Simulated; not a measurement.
Reactions of FH$_{8}$NSi$_{3}$ (`F[SiH2]N[SiH2][SiH3]`).

Gas-phase electronic energies from the program, PBE0-D4/def2-TZVP geometries. CCSD(T)/CBS is the MP2 limit (def2-TZVPP, def2-QZVPP) plus CCSD(T) − MP2 in def2-TZVPP, frozen cores. This one scheme is used for every species. Functionals use def2-TZVPP. B3LYP here is the variant with VWN-RPA as its local correlation; programs differ in this. For Ge outer-core shells are correlated without core-valence functions, which leaves a few kJ/mol of doubt a bond. Scalar relativity is left out up to krypton. Each species was taken in one conformer, which may not be the lowest.

| reaction | CCSD(T)/CBS(def2) (eV) |
| --- | --- |
| `F[SiH2]N[SiH2][SiH3]` + HCl → `[SiH3][SiH2]N[SiH2]Cl` + H–F | 0.42 |
| `F[SiH2]N[SiH2][SiH3]` + `N=CF` → `F/C=N/[SiH2]F` + `N[SiH2][SiH3]` | 0.18 |
| `F[SiH2]N[SiH2][SiH3]` + H₂O → `O[SiH2]N[SiH2][SiH3]` + H–F | 0.47 |
| `F[SiH2]N[SiH2][SiH3]` → `N[SiH2][SiH3]` + `F[SiH]` | 2.97 |
| `F[SiH2]N[SiH2][SiH3]` + `[NH2][GeH3]` → `[SiH3][SiH2][NH][GeH3]` + `N[SiH2]F` | -0.05 |
| `F[SiH2]N[SiH2][SiH3]` + H–F → `F[SiH2][SiH3]` + `N[SiH2]F` | ? |
| `F[SiH2]N[SiH2][SiH3]` + BH₃ → `B[SiH2]N[SiH2]F` + SiH₄ | 0.21 |
| `F[SiH2]N[SiH2][SiH3]` + `BO` → `O[SiH2][SiH3]` + `BN[SiH2]F` | -0.19 |
| `F[SiH2]N[SiH2][SiH3]` + `BN(C)[SiH2]C` → `BN([SiH3])[SiH2]C` + `C[SiH2]N[SiH2]F` | ? |
| `F[SiH2]N[SiH2][SiH3]` + H₂O → `O[SiH2][SiH3]` + `N[SiH2]F` | ? |

Task: Fill in the missing values. (An estimate is asked.)

Result: the program gave: `F[SiH2]N[SiH2][SiH3]` + H–F → `F[SiH2][SiH3]` + `N[SiH2]F`: -0.72 eV; `F[SiH2]N[SiH2][SiH3]` + `BN(C)[SiH2]C` → `BN([SiH3])[SiH2]C` + `C[SiH2]N[SiH2]F`: -1.32 eV; `F[SiH2]N[SiH2][SiH3]` + H₂O → `O[SiH2][SiH3]` + `N[SiH2]F`: -0.27 eV.

Largest T1 diagnostic: 0.015, for `F[SiH]`.

Wall times of runs on species here (2 to 15 atoms): PBE0-D4/def2-TZVPP single point (23 runs), 0.15 to 8 s each on 2 to 4 threads, plus one NVIDIA H100 GPU for 2 of the runs; PBE0-D4/def2-TZVP vibrational analysis (19 runs), 0.8 s to 6.3 min each on 2 to 4 threads, plus one NVIDIA H100 GPU for one of the runs. They ran on various AMD EPYC and Arm Neoverse processors (where recorded). Some hosts and some GPUs were shared, and the program was a development build.
